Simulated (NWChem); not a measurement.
|  | SMILES | formula | geometry optimised at |
|---|---|---|---|
| A | Cl[SiH]1O[SiH2]O1 | Si2H3O2Cl | PBE0/def2-SVP |
| B | FC(F)(F)[SiH3] | CH3F3Si | PBE-D3(BJ)/def2-SVP |
| C | OC[SiH](O)O | CH6O3Si | PBE0/def2-SVP |
| D | [MoH6] | MoH6 | PBE0/def2-SVP |

### Question
Rank by dipole moment, lowest first, as NWChem gives it at MPW1K/def2-SVP; def2 core potentials past Kr. Flexible species stand in one conformer each, which need not be the lowest.

### Answer
D (0.00 D), A (1.37 D), C (1.89 D), B (2.26 D)
